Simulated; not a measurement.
Fm, 100 electrons, occupied as [Rn] 5f12 7s2 (the NIST ground configuration).

All-electron calculation, Dirac Kohn-Sham, PBEsol, spin-unpolarised, spherical densities, point nucleus; open shells are shared between the two j in proportion to 2j + 1. Program: a radial shooting solver on a logarithmic mesh with Libxc functionals.

Energy parts (eV):
| part | energy |
|---|---|
| total | -950085.41 |
| kinetic | 1232159.33 |
| electron-nucleus | -2517202.80 |
| Hartree | 350015.64 |
| exchange-correlation | -15057.58 |

Orbitals (lengths in bohr, moments of r in powers of bohr; <r^-3> diverges for s and p1/2; r(max) is where P^2 peaks):
1s1/2: occ. 2; eigenvalue (eV) -142522.8; r(max) 0.006888; <1/r> 144.9
2s1/2: occ. 2; eigenvalue (eV) -27497.27; r(max) 0.04244; <1/r> 37.35
2p1/2: occ. 2; eigenvalue (eV) -26568.00; r(max) 0.02951; <1/r> 37.15
2p3/2: occ. 4; eigenvalue (eV) -20714.61; <r^-3> 48030; r(max) 0.03956; <1/r> 25.12
3s1/2: occ. 2; eigenvalue (eV) -7117.637; r(max) 0.1205; <1/r> 13.40
3p1/2: occ. 2; eigenvalue (eV) -6698.389; r(max) 0.1110; <1/r> 13.27
3p3/2: occ. 4; eigenvalue (eV) -5320.154; <r^-3> 12360; r(max) 0.1308; <1/r> 10.07
3d3/2: occ. 4; eigenvalue (eV) -4685.056; <r^-3> 2220; r(max) 0.09983; <1/r> 9.976
3d5/2: occ. 6; eigenvalue (eV) -4420.732; <r^-3> 1619; r(max) 0.1049; <1/r> 9.395
4s1/2: occ. 2; eigenvalue (eV) -1896.274; r(max) 0.2672; <1/r> 5.743
4p1/2: occ. 2; eigenvalue (eV) -1703.535; r(max) 0.2626; <1/r> 5.619
4p3/2: occ. 4; eigenvalue (eV) -1329.288; <r^-3> 3416; r(max) 0.3000; <1/r> 4.522
4d3/2: occ. 4; eigenvalue (eV) -1031.897; <r^-3> 586.3; r(max) 0.2865; <1/r> 4.351
4d5/2: occ. 6; eigenvalue (eV) -965.5984; <r^-3> 414.7; r(max) 0.2968; <1/r> 4.146
4f5/2: occ. 6; eigenvalue (eV) -573.5606; <r^-3> 107.6; r(max) 0.2475; <1/r> 3.908
4f7/2: occ. 8; eigenvalue (eV) -555.1449; <r^-3> 99.47; r(max) 0.2519; <1/r> 3.831
5s1/2: occ. 2; eigenvalue (eV) -434.8360; r(max) 0.5435; <1/r> 2.606
5p1/2: occ. 2; eigenvalue (eV) -355.6076; r(max) 0.5548; <1/r> 2.489
5p3/2: occ. 4; eigenvalue (eV) -258.4798; <r^-3> 880.5; r(max) 0.6292; <1/r> 2.067
5d3/2: occ. 4; eigenvalue (eV) -144.3345; <r^-3> 129.5; r(max) 0.6659; <1/r> 1.848
5d5/2: occ. 6; eigenvalue (eV) -130.0128; <r^-3> 89.69; r(max) 0.6892; <1/r> 1.765
6s1/2: occ. 2; eigenvalue (eV) -59.7863; r(max) 1.141; <1/r> 1.078
6p1/2: occ. 2; eigenvalue (eV) -36.4180; r(max) 1.237; <1/r> 0.9510
6p3/2: occ. 4; eigenvalue (eV) -21.7562; <r^-3> 120.6; r(max) 1.462; <1/r> 0.7612
5f5/2: occ. 5.14286; eigenvalue (eV) -5.9510; <r^-3> 12.12; r(max) 0.8180; <1/r> 1.228
7s1/2: occ. 2; eigenvalue (eV) -4.0965; r(max) 3.190; <1/r> 0.3273
5f7/2: occ. 6.85714; eigenvalue (eV) -3.9949; <r^-3> 10.71; r(max) 0.8359; <1/r> 1.183

The highest occupied level is 5f7/2 at -3.995 eV. For comparison, the ionisation energy in NIST's Atomic Spectra Database is 6.5 eV (semi-empirical). In exact Kohn-Sham theory the highest level is minus the ionisation energy, but local and semilocal functionals leave it too shallow, through self-interaction and a potential that decays too fast; potentials with the right tail come closer.

Beside tabulated values, note that spin-unpolarised runs miss the spin-polarisation part of the exchange energy of open shells.

The run behind this took 0.31 s on one thread (processor not recorded).
